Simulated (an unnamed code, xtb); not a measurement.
Molecule: InF, net charge 0, triplet state. This is an excited triplet: the ground state is a singlet. SMILES: [F][In]

Atoms: In1, F2. Bonds: In1-F2.

Optimised bond lengths (Å) and angles (degrees) at several levels: GFN1-xTB with xtb; GFN2-xTB with xtb; SVWN5/def2-TZVP with the unnamed code; PBE/def2-TZVP with the unnamed code; r2SCAN/def2-TZVP with the unnamed code; B3LYP-D3(BJ)/def2-TZVP with the unnamed code; wB97X-V/def2-TZVP with the unnamed code.

```tsv
coordinate	GFN1-xTB	GFN2-xTB	SVWN5/def2-TZVP	PBE/def2-TZVP	r2SCAN/def2-TZVP	B3LYP-D3(BJ)/def2-TZVP	wB97X-V/def2-TZVP
In1-F2	…	2.223	1.952	1.995	1.963	1.985	1.956
```

### Question
What belongs in the gaps?

### Answer

- In1-F2, GFN1-xTB: 2.019
